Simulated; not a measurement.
Values are calculated unless marked as measured or tabulated.
Species: W27+. Configuration: [Kr] 4d9 4f1 5d1 (not the ground configuration). Level of theory: scalar-relativistic Kohn-Sham, PBEsol, spin-polarised, spherical densities, point nucleus; open shells are filled with parallel spins first (spin-orbit coupling, left out, can overturn this in heavy ions) (a radial shooting solver on a logarithmic mesh with Libxc functionals).

Radial electron density D(r) = 4 pi r^2 rho(r):

r (bohr)  D(r) (e/bohr)  spin D(r)
0.002218          24.57  -0.000241
0.002888          34.66  -0.000337
0.003761          47.44  -0.000456
0.004897          62.44  -0.000592
0.006377          78.19  -0.000731
0.008237          91.59  -0.000841
0.01073           100.0  -0.000860
0.01397           100.5  -0.000541
0.01819           94.52    0.00113
0.02368           89.85    0.00801
0.03083           96.92     0.0325
0.04015           117.5      0.107
0.05228           135.6      0.295
0.06808           130.5      0.672
0.08794           111.0       1.18
0.1145            109.2       1.55
0.1491            123.3       1.34
0.1942            104.5       1.02
0.2528            61.23       2.32
0.3292            52.59       5.12
0.4286            56.72       5.66
0.5582            32.88       3.35
0.7268            9.484       2.22
0.9388            2.501       1.77
1.222            0.6229      0.602
1.592           0.05758     0.0575
2.073          0.001124    0.00112

D(r) has 4 maxima, at r = 0.0124, 0.0566, 0.154, 0.399 bohr, and minima at 0.0239, 0.102, 0.301 bohr, inside which lie 1.90, 11.09, 29.21 electrons.

The calculation behind this took 0.3 s of wall time on one thread (processor not recorded).
